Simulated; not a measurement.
The gradient vanishes at this geometry of [Ge(O)H3]− (point group C2v).

```xyz
5

Ge     0.0261     0.0000     0.0000
O      1.7547     0.0000     0.0000
H     -0.0562     1.6574     0.0000
H     -1.6683     0.0000     0.0000
H     -0.0562    -1.6574     0.0000
```
Charge -1, spin multiplicity 1.

**Question.** A frequency calculation with PBE/def2-TZVPD, restricted follows. What does it show?

**Answer.** First-order saddle, 919i cm⁻¹. Modes (cm⁻¹): 919i, 594, 612, 748, 900, 1118 (the lowest ones). The lowest imaginary mode moves mainly H4, H3, H5. Stepping along it and relaxing lowers the energy by 54.4 kcal/mol: the bonds are kept, in a shape that is four-coordinate with largest angles of 116° and 116° (that point against this one: Ge–H 1.60 against 1.66/1.69 Å; H–Ge–H angles differing by up to 72°), and the point group is then C3v (minimum).
